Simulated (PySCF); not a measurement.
## Removing the step error of a finite difference

System: H₄GaP (SMILES [PH2][GaH2]), singlet, at a GFN2-xTB geometry (such geometries of metal compounds can be far from the true shape). Level: CAMB3LYP/6-31G*, polarisability in PySCF. Sums are taken with unrounded values, so a last digit can differ.

Second differences of the energy in a field along z gave a polarisability along z of 63.489 bohr³ at step 0.005 and 63.800 bohr³ at step 0.02 (atomic units).

Problem. Extrapolate to zero step.

Solution. The leading error of a symmetric difference goes as h², so A(h) = A0 + c h². Then c = (63.800 - (63.489))/(0.02² - 0.005²) = 829 (atomic units) and A0 = 63.489 - c × 0.005² = 63.468 bohr³. The analytic value from the same program and level is 63.468 bohr³: the smaller step missed it by 0.021, the extrapolation by 0.000.
